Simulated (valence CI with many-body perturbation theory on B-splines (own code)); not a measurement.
**Which ion has this spectrum?**

A relativistic CI+MBPT calculation for an atom or ion with 49 electrons gives these levels (cm⁻¹):

```csv
J,Parity,E,g
9/2,odd,0,0.82
3/2,odd,74649,0.81
5/2,odd,123633,0.81
11/2,odd,248361,0.98
9/2,odd,286100,0.99
13/2,odd,314119,0.99
5/2,odd,315556,1.00
3/2,odd,318424,1.24
7/2,odd,318990,0.98
15/2,odd,348150,1.01
7/2,odd,354316,1.06
5/2,odd,374609,1.08
1/2,odd,374881,0.22
3/2,odd,375813,1.03
```

The energies are calculated, and their last digits are not significant.

Q: Which is it?
A. Hs59+
B. Lr54+
C. Sg57+
D. Rf55+

A: C. Sg57+, ground level (4f5/2^3) J=9/2.

The calculation behind this needed 1.7 min of wall time on one thread of Arm Neoverse V1. The host was shared with other jobs, which can slow a run.
